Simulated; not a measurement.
C₇H₁₄O₂P₂Pt⁺, that is Pt(dmpm)(CO)2 with one electron fewer. Total charge 1; doublet. Geometry PBE-D4/def2-SVP, that of the neutral singlet; atoms count from 1.

```xyz
26

Pt   -0.031    2.006    0.164
P    -1.406   -0.039    0.203
C    -2.153   -0.675   -1.365
C    -2.654   -0.582    1.457
C     0.067   -1.163    0.474
P     1.421    0.025   -0.040
C     1.917   -0.584   -1.715
C     2.886   -0.457    0.981
H    -3.050   -0.069   -1.603
H    -1.428   -0.538   -2.190
H    -2.441   -1.744   -1.293
H    -2.267   -0.352    2.469
H    -3.584    0.000    1.306
H    -2.884   -1.665    1.379
H     0.045   -2.153   -0.034
H     0.165   -1.328    1.568
H     1.056   -0.483   -2.404
H     2.261   -1.638   -1.697
H     2.731    0.061   -2.100
H     3.751    0.166    0.676
H     3.148   -1.529    0.861
H     2.668   -0.241    2.044
C     0.096    2.885    1.867
O     0.172    3.434    2.893
C    -0.194    3.012   -1.464
O    -0.291    3.650   -2.436
```

In the def2 sets Pt takes a core potential; there is no spin–orbit coupling.

Question: Estimate the Mulliken populations from the PBE0/def2-TZVP orbitals of the program.

Answer: 
```json
{"atom": "Pt1", "charge (e)": "0.49", "spin (α − β)": "0.39", "d electrons": "8.42"}
{"atom": "P2", "charge (e)": "0.08", "spin (α − β)": "0.22", "d electrons": "–"}
{"atom": "C3", "charge (e)": "-0.41", "spin (α − β)": "0.01", "d electrons": "–"}
{"atom": "C4", "charge (e)": "-0.42", "spin (α − β)": "0.02", "d electrons": "–"}
{"atom": "C5", "charge (e)": "-0.28", "spin (α − β)": "-0.01", "d electrons": "–"}
{"atom": "P6", "charge (e)": "0.08", "spin (α − β)": "0.22", "d electrons": "–"}
{"atom": "C7", "charge (e)": "-0.41", "spin (α − β)": "0.01", "d electrons": "–"}
{"atom": "C8", "charge (e)": "-0.42", "spin (α − β)": "0.02", "d electrons": "–"}
{"atom": "H9", "charge (e)": "0.18", "spin (α − β)": "0.00", "d electrons": "–"}
{"atom": "H10", "charge (e)": "0.15", "spin (α − β)": "0.00", "d electrons": "–"}
{"atom": "H11", "charge (e)": "0.18", "spin (α − β)": "0.01", "d electrons": "–"}
{"atom": "H12", "charge (e)": "0.17", "spin (α − β)": "0.00", "d electrons": "–"}
{"atom": "H13", "charge (e)": "0.18", "spin (α − β)": "0.00", "d electrons": "–"}
{"atom": "H14", "charge (e)": "0.18", "spin (α − β)": "0.01", "d electrons": "–"}
{"atom": "H15", "charge (e)": "0.18", "spin (α − β)": "0.00", "d electrons": "–"}
{"atom": "H16", "charge (e)": "0.18", "spin (α − β)": "0.00", "d electrons": "–"}
{"atom": "H17", "charge (e)": "0.15", "spin (α − β)": "0.00", "d electrons": "–"}
{"atom": "H18", "charge (e)": "0.18", "spin (α − β)": "0.01", "d electrons": "–"}
{"atom": "H19", "charge (e)": "0.18", "spin (α − β)": "0.00", "d electrons": "–"}
{"atom": "H20", "charge (e)": "0.18", "spin (α − β)": "0.00", "d electrons": "–"}
{"atom": "H21", "charge (e)": "0.18", "spin (α − β)": "0.01", "d electrons": "–"}
{"atom": "H22", "charge (e)": "0.17", "spin (α − β)": "0.00", "d electrons": "–"}
{"atom": "C23", "charge (e)": "-0.03", "spin (α − β)": "0.00", "d electrons": "–"}
{"atom": "O24", "charge (e)": "-0.06", "spin (α − β)": "0.04", "d electrons": "–"}
{"atom": "C25", "charge (e)": "-0.04", "spin (α − β)": "0.00", "d electrons": "–"}
{"atom": "O26", "charge (e)": "-0.05", "spin (α − β)": "0.05", "d electrons": "–"}
```
Mulliken values depend strongly on the basis.

Question: Where does the spin sit?

Answer: Summed by element: Pt 0.39, P 0.43, C 0.06, H 0.04, O 0.09, of 1 unpaired in all. Largest on single atoms: Pt1 0.39, P2 0.22, P6 0.22.

Question: And the Mayer bond orders between heavy atoms (over 0.3)?

Answer: Pt1–P2 0.62 (2.46 Å); Pt1–P6 0.62 (2.46 Å); Pt1–C23 1.04 (1.92 Å); Pt1–C25 1.03 (1.92 Å); P2–C3 1.01 (1.85 Å); P2–C4 1.02 (1.85 Å); P2–C5 0.93 (1.87 Å); C5–P6 0.93 (1.87 Å); P6–C7 1.01 (1.85 Å); P6–C8 1.02 (1.85 Å); C23–O24 2.33 (1.17 Å); C25–O26 2.33 (1.17 Å).
